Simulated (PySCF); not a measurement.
Input for PySCF:
```python
from pyscf import gto, scf

mol = gto.M(
    atom='''
Sb    0.017799   -0.017859   -0.083409
H    -0.442453   -1.939666    0.065951
H     0.329149    1.871783    0.017295
H     1.572569   -0.232810   -0.278658
''',
    basis='def2-svp',
    ecp={'Sb': 'def2-svp'},
    charge=0,
    spin=2,
    verbose=4,
)

mf = scf.UHF(mol)
mf.kernel()
g = mf.nuc_grad_method()
grad = g.kernel()
```

Problem. Give the Mulliken (on the basis functions themselves) charges in atom order at the level HF/def2-SVP, gradient in PySCF.

Solution. Sb1 0.31, H2 -0.10, H3 -0.11, H4 -0.10

Problem. What total energy does HF/def2-SVP, gradient give?

Solution. -240.877353 Ha

Problem. What nuclear repulsion energy does HF/def2-SVP, gradient give?

Solution. 20.7328 Eh

Problem. Give the <S^2> at the level HF/def2-SVP, gradient.

Solution. 2.080

Problem. Give the HOMO energy at the level HF/def2-SVP, gradient.

Solution. -8.95 eV

These values belong to the state on which the SCF converged, which isn't shown to be the lowest.
